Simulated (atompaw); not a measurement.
**Pseudopotential generation for francium: PAW (atompaw), PBE, scalar-relativistic.**

Fr, PAW, made with atompaw 4.2.0.5 (PBE, scalar-relativistic). Core [Xe] 4f14 5d10 6s2, reference 6p6 6d0 7s0 7p0 (charge +1). Waves: 7s (bound, empty): rc 3.00 bohr; 7s channel at 0.7 Ry: rc 3.00 bohr; 6p (bound): rc 2.90 bohr; 7p (bound, empty): rc 3.00 bohr; 6d (bound, empty): rc 3.00 bohr; 6d channel at 0.1 Ry: rc 3.00 bohr. Local part: troulliermartins scheme with l = 3 at 1 Ry, radius 2.20 bohr. Core correction: smooth core density matched at 2.20 bohr. Augmentation charge: besselshape compensation charge, radius 2.50 bohr; PAW radius 3.00 bohr; waves and projectors: custom polynom vanderbiltortho.

Calculated quality:

```
Cutoffs needed                                           : 8 Ry and 12 Ry (the cutoffs (Ry, on a coarse ladder) from which the occupation-weighted sum of valence levels, in a spherical-Bessel basis at the reference potential, stays within 10 and 1 mRy of its value at 400 Ry)
Ghost test                                               : ghost states, extra bound levels that the all-electron valence spectrum of the same l lacks: s at -109.3 eV, s at -34.2 eV; a true bound ghost makes a file unfit for plane-wave use (spherical-Bessel basis up to 400 Ry, 20 bohr box)
Lowest eigenvalue of the overlap operator                : 0.17 (s channel)
Overlap eigenvalues printed by atompaw (projector basis) : 0.34, 0.883, 1.32, 175, 479, 7.47e+03
Share of each valence orbital outside the PAW sphere     : 7s 89 %, 6p 15 %, 7p 95 %, 6d 73 %
```

Generation and tests took about 17 s on one core of a shared server CPU.
